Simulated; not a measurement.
All-electron atom: the polonium ion Po27+ in [Kr] 4d10 4f11. All-electron calculation, Dirac Kohn-Sham, PBEsol, spin-unpolarised, spherical densities, finite nucleus; open shells fill j = l - 1/2 first; Fermi nuclear charge, rms radius 5.5628 fm. Program: a radial shooting solver on a logarithmic mesh with Libxc functionals.

Unscreened Slater integrals over Kohn-Sham orbitals (eV). Large and small components are both included.

\begin{tabular}{lr}
integral & value \\ \hline
F0(4f7/2,4f7/2) & 62.849 \\
F2(4f7/2,4f7/2) & 32.701 \\
F4(4f7/2,4f7/2) & 21.185 \\
F6(4f7/2,4f7/2) & 15.449 \\
F0(4f7/2,4f5/2) & 63.192 \\
F2(4f7/2,4f5/2) & 32.836 \\
F4(4f7/2,4f5/2) & 21.263 \\
G2(4f7/2,4f5/2) & 32.598 \\
G4(4f7/2,4f5/2) & 21.116 \\
G6(4f7/2,4f5/2) & 15.398 \\
F0(4f7/2,4d5/2) & 61.412 \\
F2(4f7/2,4d5/2) & 30.694 \\
F4(4f7/2,4d5/2) & 19.939 \\
G1(4f7/2,4d5/2) & 33.394 \\
G3(4f7/2,4d5/2) & 22.337 \\
G5(4f7/2,4d5/2) & 16.201 \\
F0(4f7/2,4d3/2) & 62.182 \\
F2(4f7/2,4d3/2) & 31.174 \\
G3(4f7/2,4d3/2) & 22.803 \\
G5(4f7/2,4d3/2) & 16.503 \\
F0(4f5/2,4f5/2) & 63.542 \\
F2(4f5/2,4f5/2) & 32.981 \\
F4(4f5/2,4f5/2) & 21.349 \\
F0(4f5/2,4d5/2) & 61.721 \\
F2(4f5/2,4d5/2) & 30.731 \\
F4(4f5/2,4d5/2) & 19.927 \\
G1(4f5/2,4d5/2) & 33.178 \\
G3(4f5/2,4d5/2) & 22.204 \\
G5(4f5/2,4d5/2) & 16.107 \\
F0(4f5/2,4d3/2) & 62.507 \\
F2(4f5/2,4d3/2) & 31.228 \\
G1(4f5/2,4d3/2) & 34.334 \\
G3(4f5/2,4d3/2) & 22.861 \\
F0(4d5/2,4d5/2) & 60.899 \\
F2(4d5/2,4d5/2) & 31.102 \\
F4(4d5/2,4d5/2) & 21.028 \\
F0(4d5/2,4d3/2) & 61.615 \\
F2(4d5/2,4d3/2) & 31.393 \\
G2(4d5/2,4d3/2) & 31.222 \\
G4(4d5/2,4d3/2) & 21.114 \\
F0(4d3/2,4d3/2) & 62.366 \\
F2(4d3/2,4d3/2) & 31.743 \\
\end{tabular}

Run time: the calculation behind this took 0.09 s (wall time) on one thread (processor not recorded).
